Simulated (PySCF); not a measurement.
Level of theory: B3LYP-D3(BJ)/def2-TZVP // B3LYP-D3(BJ)/def2-SVP (PySCF 2.14.0). Isolated molecules, 0 K electronic values unless said otherwise. One relaxed conformer stands for a flexible species; it need not be the lowest. B3LYP has the VWN-RPA correlation part, as in Gaussian. Delta-SCF ions had no search for a lower state. 

Reference species (SMILES): `C[Si](CC)(C)C` (C–C–Si–C torsion 60°) (neutral, multiplicity 1).

The HOMO–LUMO gap is 8.15 eV and the vertical ionisation energy (Delta-SCF) is 9.69 eV. The HOMO comes out as -7.62 eV.

After one change: the HOMO–LUMO gap rises by 0.47 eV; the vertical ionisation energy (Delta-SCF) increases by 0.42 eV; the HOMO decreases by 0.48 eV.

What was changed between the two runs? The new species is one of these.
A) `CC[Si](CC)(CC)CC`
B) `CC[Si](C)(CC)CC`
C) `C[Si](C)(C)C`
D) `CC[Si](C)(C)CC` (C–C–Si–C torsion 63°, C–Si–C–C torsion -57°)

C, `C[Si](C)(C)C`
